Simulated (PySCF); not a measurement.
## Structure elucidation problem

An unknown has the formula C₆H₅Cl₃Si. Its calculated NMR data are:

$^{1}$H NMR (400 MHz, computed): δ 7.89 (m, 2H), 7.79 (m, 1H), 7.74 (m, 2H).

$^{13}$C{$^{1}$H} NMR (computed): δ 142.0 (C), 138.5 (CH), 137.9 (CH), 133.5 (CH).

Theory: GIAO PBE0/pcSseg-1 shieldings, GFN2-xTB geometry, in PySCF 2.14.0 with density-fitted response routines (gas phase, non-relativistic, averaged over atoms made equivalent by symmetry, fast rotation or ring inversion, single conformer).

Scale: TMS for $^{1}$H (σ = 31.72 ppm) and $^{13}$C (σ = 186.93 ppm) (reference shieldings calculated alike).

Question: What is the structure?

Answer: 
Rings plus π bonds: 4 (1 ring in the answer). 4 carbon signals for 6 carbons: some carbons are equivalent by symmetry or fast rotation. Carbon types of the structure: 1 × C, 5 × CH, which accounts for all hydrogens. δC 142.0: substituted aromatic carbon. δC 138.5, 137.9, 133.5: aromatic CH; the aromatic region. δH 7.89, 7.79, 7.74: hydrogen on an aromatic CH; it sits in the deshielding region of the aromatic ring current.

The compound is `InChI=1S/C6H5Cl3Si/c7-10(8,9)6-4-2-1-3-5-6/h1-5H`.

The data come from this structure; uniqueness wasn't tested.

Shifts are as computed. Against solution values, carbons near 30 ppm lie about +3 ppm off and those near 130 ppm about +5 ppm. Of 1211 compounds with measured shifts, 218 miss one by over three times the rms of a fit or turn the order of signals round; such compounds aren't used in these exercises. Multiplicities follow the n + 1 count of equivalent neighbours, as no J values were calculated; m marks all less simple cases, F and P coupling included.

Run time: the PBE0/pcSseg-1 NMR shielding run behind this (15 atoms in its input) took 48 s of wall time on one thread (processor not recorded).
